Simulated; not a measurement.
Geometry (Å), basis def2-TZVPD:
```xyz
3

Si    -0.01748     0.01787     0.74815
Cl     1.14481     1.35056    -0.31393
Cl    -1.13042    -1.36528    -0.30220
```

Output of a run of the program:

```
WARN dft: RAYON_NUM_THREADS=1 ignored (pool sized by the plan → 1); use --threads N
Functional definition: B3LYP
integrals: 0.06 GiB planned
881 factors; their error is unknown
mean field: 0.72 GiB planned
mean field evaluation 1: about -32926.8701 eV, gradient 1.1e1 eV
mean field evaluation 2: about -32926.7163 eV, gradient 1.3e1 eV
mean field evaluation 4: about -32927.6498 eV, gradient 6.1e-1 eV
mean field evaluation 8: about -32927.7030 eV, gradient 2.1e-2 eV
mean field evaluation 16: about -32927.7030 eV, gradient 3.6e-5 eV
mean field -32927.70302516 eV, -1210.0707669760 hartree, gradient 3.6e-5 eV, S^2 0.758705; 0 other end points of the search recorded, 0 dependent functions left out
reference -32927.70323173 eV, -1210.0707745672 hartree; 25, 24 occupied and 110, 111 virtual orbitals, 881 factors
Total energy: -32927.70323173 eV, -1210.0707745672 hartree
```

Problem. Write an input that produces this run.

Solution. One answer among several that fit: 
Input:
```yaml
crystal:
  periodic: [false, false, false]
  atoms:
    - {symbol: Si, position_ang: [-0.01747651, 0.01787335, 0.74815160]}
    - {symbol: Cl, position_ang: [1.14481131, 1.35055980, -0.31392892]}
    - {symbol: Cl, position_ang: [-1.13041889, -1.36527904, -0.30219592]}
basis:
  gaussian:
    orbitals: def2-TZVPD
hamiltonian:
  xc: {name: B3LYP}
total_charge: -1
magnetization: {spin_polarized: true, initial_magnetization: 1}
```
